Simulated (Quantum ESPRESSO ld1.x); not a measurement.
Fr IV, 84 electrons, occupied as [Hg] 6p4.

All-electron calculation, scalar-relativistic Kohn-Sham, LDA (Slater exchange, VWN5 correlation), spin-polarised, spherical densities, point nucleus; open shells are filled with parallel spins first. Program: ld1.x of Quantum ESPRESSO 7.5.

Energy parts (Ry):
total: -48488.014
kinetic: 55857.906
electron-nucleus: -121690.551
Hartree: 18173.852
exchange-correlation: -829.220

Orbitals (lengths in bohr, moments of r in powers of bohr; <r^-3> diverges for s and p1/2):
| orbital | occ. | eigenvalue (Ry) | <r^-3> |
|---|---|---|---|
| 1s up | 1 | -7450.68 | - |
| 1s down | 1 | -7450.68 | - |
| 2s up | 1 | -1364.80 | - |
| 2s down | 1 | -1364.80 | - |
| 2p up | 3 | -1153.94 | 37590 |
| 2p down | 3 | -1153.93 | 37590 |
| 3s up | 1 | -338.196 | - |
| 3s down | 1 | -338.193 | - |
| 3p up | 3 | -278.803 | 8918 |
| 3p down | 3 | -278.799 | 8918 |
| 3d up | 5 | -222.863 | 1039 |
| 3d down | 5 | -222.860 | 1039 |
| 4s up | 1 | -83.3336 | - |
| 4s down | 1 | -83.3289 | - |
| 4p up | 3 | -63.8984 | 2273 |
| 4p down | 3 | -63.8933 | 2273 |
| 4d up | 5 | -42.8796 | 237.8 |
| 4d down | 5 | -42.8740 | 237.9 |
| 4f up | 7 | -20.0464 | 51.13 |
| 4f down | 7 | -20.0405 | 51.14 |
| 5s up | 1 | -18.3785 | - |
| 5s down | 1 | -18.3660 | - |
| 5p up | 3 | -12.6151 | 489.8 |
| 5p down | 3 | -12.6008 | 490.2 |
| 5d up | 5 | -6.29556 | 38.67 |
| 5d down | 5 | -6.26980 | 38.92 |
| 5f up | 0 | -1.26095 | 1.984 |
| 5f down | 0 | -1.18492 | 2.020 |
| 6s up | 1 | -4.08353 | - |
| 6s down | 1 | -3.99376 | - |
| 6p up | 3 | -2.77087 | 75.48 |
| 6p down | 1 | -2.67207 | 75.55 |
| 6d up | 0 | -1.46105 | 4.408 |
| 6d down | 0 | -1.38847 | 4.061 |
| 7s up | 0 | -1.42158 | - |
| 7s down | 0 | -1.38297 | - |
| 7p up | 0 | -1.05037 | 19.14 |
| 7p down | 0 | -1.02705 | 18.33 |

The highest occupied level is 6p down at -36.355 eV. For comparison, the ionisation energy in NIST's Atomic Spectra Database is 39 eV (theoretical). In exact Kohn-Sham theory the highest level is minus the ionisation energy, but local and semilocal functionals leave it too shallow, through self-interaction and a potential that decays too fast; potentials with the right tail come closer. The density falls to 0.001 e/bohr^3 at r = 3.75 bohr. Spin moment in Bohr magnetons: 2. Summed over all electrons, <r^2> = 49.94 bohr^2, which gives a Langevin (diamagnetic) susceptibility term of -39.6 x 10^-6 cm^3/mol.

Beside tabulated values, note that scalar-relativistic runs lack spin-orbit coupling.

Time and hardware: the run behind this took 0.98 s (wall time) on one thread (processor not recorded).
